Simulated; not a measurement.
Reaction (ligand exchange at a Mg–F bond): `C[CH2][Mg][F]` + NH₃ → `C[CH2][Mg][NH2]` + H–F

Isolated molecules relaxed with PBE0-D4/def2-TZVP; ΔE leaves out vibrations. CCSD(T)/CBS is the MP2 limit (def2-TZVPP, def2-QZVPP) plus CCSD(T) − MP2 in def2-TZVPP, frozen cores. This one scheme is used for every species. Functionals use def2-TZVPP. For Mg outer-core shells are correlated without core-valence functions, which leaves a few kJ/mol of doubt a bond. Each species was taken in one conformer, which may not be the lowest.

`C[CH2][Mg][F]`:

```xyz
9

C     0.311    0.031    1.144
C    -0.467   -0.429   -0.090
Mg    0.034    0.480   -1.901
F     0.452    1.242   -3.432
H     0.185    1.100    1.336
H    -0.008   -0.492    2.053
H     1.386   -0.146    1.043
H    -0.351   -1.511   -0.222
H    -1.541   -0.275    0.069
```

NH₃:

```xyz
4

N     0.245   -0.132   -0.047
H     0.117    0.658   -0.668
H    -0.547   -0.748   -0.185
H     0.185    0.222    0.900
```

`C[CH2][Mg][NH2]`:

Cartesian coordinates in Å:
```
C -0.189 -1.175 1.515
C 0.342 -1.081 0.082
Mg 0.092 0.754 -0.899
N -0.130 2.409 -1.791
H -1.265 -0.985 1.567
H -0.022 -2.162 1.962
H 0.288 -0.447 2.178
H -0.127 -1.858 -0.535
H 1.412 -1.325 0.070
H -0.918 2.686 -2.359
H 0.516 3.185 -1.791
```

H–F:

Cartesian coordinates in Å:
```
F -0.075 -0.454 0.009
H 0.075 0.454 -0.009
```

(1) Is it downhill or uphill in electronic energy at CCSD(T)/CBS, and by how much? (Best estimate.)

(2) What do these levels give: PBE0-D4, r2SCAN0-D4, PBE-QIDH, revPBE, r2SCAN0, MP2/def2-TZVPP? (Estimate.)

(3) What do rigid-rotor, harmonic-oscillator terms from PBE0-D4/def2-TZVP frequencies (298.15 K, 1 bar) make of the CCSD(T)/CBS value? (An estimate is asked.)

Largest T1 diagnostic among the species: 0.010.

Answers

(1) The calculation gave: Uphill: ΔE = +125.8 kJ/mol.

(2) Computed: PBE0-D4 129.0, r2SCAN0-D4 131.1, PBE-QIDH 128.3, revPBE 134.0, r2SCAN0 131.8, MP2/def2-TZVPP 125.1 kJ/mol.

(3) Computed: ΔZPE = -8.8 kJ/mol, ΔH = +119.8 kJ/mol, ΔS = 17 J/(mol·K), ΔG = +114.7 kJ/mol. Modes under 50 cm⁻¹ make the entropy rough.

In def2-TZVPP, CCSD(T) changes the Hartree–Fock value by −12.4 kJ/mol (the triples alone add −1.6 kJ/mol) and MP2 changes it by −12.0 kJ/mol. At CCSD(T), def2-SVP lies +18.3 kJ/mol from the extrapolated value and def2-TZVPP −1.0 kJ/mol. Leaving LDA and LC-ωPBE aside and taking each functional with its dispersion term where it has one, the values, not all of them listed here, spread over 9.3 kJ/mol, from PBE-QIDH to B97M-V. LDA lies −8.3 kJ/mol from PBE without D4.

Wall-clock times of runs on species here (2 to 11 atoms): PBE0-D4/def2-TZVPP single point (4 runs), 0.15 to 2.6 s each on 2 to 4 threads; r2SCAN0-D4/def2-TZVPP single point (4 runs), 0.45 to 3.8 s each on 2 to 4 threads; B97M-V/def2-TZVPP single point (4 runs), 0.45 to 8 s each on 2 to 4 threads; CCSD(T)/def2-QZVPP single point (2 runs), 0.75 to 10 s each on 2 threads; MP2/def2-QZVPP single point (2 runs), 15 to 17 s each on 2 to 4 threads; PBE0-D4/def2-TZVP vibrational analysis (4 runs), 1.2 s to 1.8 min each on 2 to 4 threads. They ran on AMD EPYC 7R13 or Arm Neoverse V2 (where recorded). Some hosts were shared, and the program was a development build.
